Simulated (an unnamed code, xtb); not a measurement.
## Isomers of CH8NSi2+ in order of energy

12 gas-phase structures of CH8NSi2+, found in a search over its isomers (lower ones may exist). Each was relaxed with GFN2-xTB; where two conformers were screened, the lower at r2SCAN-D4/def2-SVP is listed:

A. `C[SiH2][SiH]=[NH2+]`, a singlet
B. `[SiH2]=[NH+]C[SiH3]`, a singlet
C. `C=[N+]([SiH3])[SiH3]`, a singlet
D. `C1[SiH2][NH2+][SiH2]1`, a singlet
E. `C[SiH2][NH+]=[SiH2]`, a singlet
F. `C/[NH+]=[SiH]/[SiH3]`, a singlet
G. `[SiH3][N@@H+]1C[SiH2]1`, a singlet
H. `C[Si](=[NH2+])[SiH3]`, a singlet
I. `[NH2+]=[SiH]C[SiH3]`, a singlet
J. `C/[NH+]=[SiH]\[SiH3]`, a singlet
K. `C/[SiH]=[NH+]/[SiH3]`, a singlet
L. `C[N+](=[SiH2])[SiH3]`, a singlet

Question: Make a reasoned guess at their ranking by r2SCAN-D4/def2-SVP single-point energy.

Answer: Calculated order at r2SCAN-D4/def2-SVP: D (0.0), K (54.1), H (69.1), E (80.9), I (87.0), A (90.2), C (146.1), F (153.7), L (154.4), J (155.9), G (160.7), B (205.9) kJ/mol. Less than 1 kcal/mol parts I and A; F and L; L and J, so the order within those pairs means little.

Energies above the lowest of each column, in kJ/mol; the last columns are at B3LYP-D3(BJ)/def2-SVP geometries and were run for some of them only (a dash: not run or not comparable):

| structure | GFN2-xTB | HF/STO-3G | r2SCAN-D4/def2-SVP | B3LYP-D3(BJ)/def2-SVP | CCSD(T)/def2-SVP + ΔMP2/def2-TZVPP |
| --- | --- | --- | --- | --- | --- |
| D | 51.4 | 0.0 | 0.0 | 0.0 | 0.0 |
| K | 0.0 | 143.0 | 54.1 | 49.6 | 51.1 |
| H | 78.4 | 151.7 | 69.1 | 66.5 | 75.5 |
| E | 13.3 | 169.6 | 80.9 | 75.9 | – |
| I | 83.0 | 207.5 | 87.0 | – | – |
| A | 87.1 | 175.3 | 90.2 | – | – |
| C | 66.5 | 183.0 | 146.1 | – | – |
| F | 78.7 | 219.5 | 153.7 | – | – |
| L | 9.6 | 226.2 | 154.4 | – | – |
| J | 74.9 | 222.6 | 155.9 | – | – |
| G | 98.2 | 195.6 | 160.7 | – | – |
| B | 92.3 | 291.4 | 205.9 | – | – |

CCSD(T)/def2-SVP + ΔMP2/def2-TZVPP puts D lowest of those it was run on; GFN2-xTB picks K. Flexible structures stand in one conformer each, not always the lowest. Frequencies (B3LYP-D3(BJ)/def2-SVP) were run for D, H, K alone. ΔMP2 is the change of the MP2 energy from the smaller to the larger basis.

Over these structures GFN2-xTB departs from r2SCAN-D4/def2-SVP by 43.6 kJ/mol on average once a common shift is removed. The r2SCAN-D4/def2-SVP energy: about 2 s on a shared host (unnamed code, xtb 6.7.1).

Hardware for the timed runs behind this: 2 threads of Arm Neoverse V1. The machines were shared with other jobs. The unnamed code was a development build.
